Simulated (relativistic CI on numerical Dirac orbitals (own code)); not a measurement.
Computed by Dirac-Coulomb-Breit CI, separate exchange-only KLI orbitals for each configuration, model QED (radiative potential, 1s self-energy scaled to tabulated hydrogen-like ionisation energies), valence Slater integrals scaled by 0.85, P86 correlation energy added to each configuration (own radial code, finite nucleus).

Configurations in the expansion (outside the closed core [Rn] 5f14): 6d4.7s2, 6d5.7s, 6d6, 6d4.7s.7p, 6d3.7s2.7p, 6d5.7p, 6d4.7s.7d, 6d3.7s2.6f, 6d5.7d, 6d3.7s2.8s, 6d4.7s.8s, 6d3.7s2.8p, 6d5.6f, 6d5.8s, 6d3.7s2.7d, 6d3.7s2.9s, 6d4.7s.8p, 6d3.7s2.8d, 6d3.7s2.9p, 6d3.7s2.5g, 6d4.7s.6f, 6d3.7s2.7f, 6d3.7s2.10s, 6d4.7s.9s, 6d3.7s2.10p, 6d4.7p.7d, 6d3.7s2.8f, 6d2.7s2.6f.8s, 6d2.7s2.7p.8s, 6d2.7s2.7p2, 6d2.7s.7p3, 6d.7s2.7p3, 6d2.7s.7p2.7d, 6d.7s2.6f.7p2, 6d.7s2.7p2.8s. Double excitations out of closed p, d and f shells are left out; levels of such configurations are missing from the list, as are those of other unlisted configurations, and high levels can miss mixing partners.

Correlation outside the listed configurations is missing or only estimated: errors of thousands of cm⁻¹ between configurations and terms are usual at this charge. Rates and lifetimes follow the computed energies and can be off by large factors. The fine structure of a lone outer electron comes out too small, for d and f at times inverted, and misplaced configurations move strength between like terms.

Outline of the computed level scheme of Bh II. Lowest level of each configuration: 6d4.7s2 5D_0 at 0.0000 eV; 6d5.7s 7S_3 at 0.6404 eV; 6d4.7s.7p 7F°_0 at 3.2882 eV; 6d3.7s2.7p 5G°_2 at 4.0308 eV.

Rates of lines that live on the mixing of spin multiplicities can be off by large factors.

LS names give the leading component of a level, which can be under half, so a name can repeat, a term be missing and a line seem to break the LS rules.

Timing: the calculation behind this took 30 s (wall time) on one thread of Arm Neoverse N1. The host was shared with other jobs.
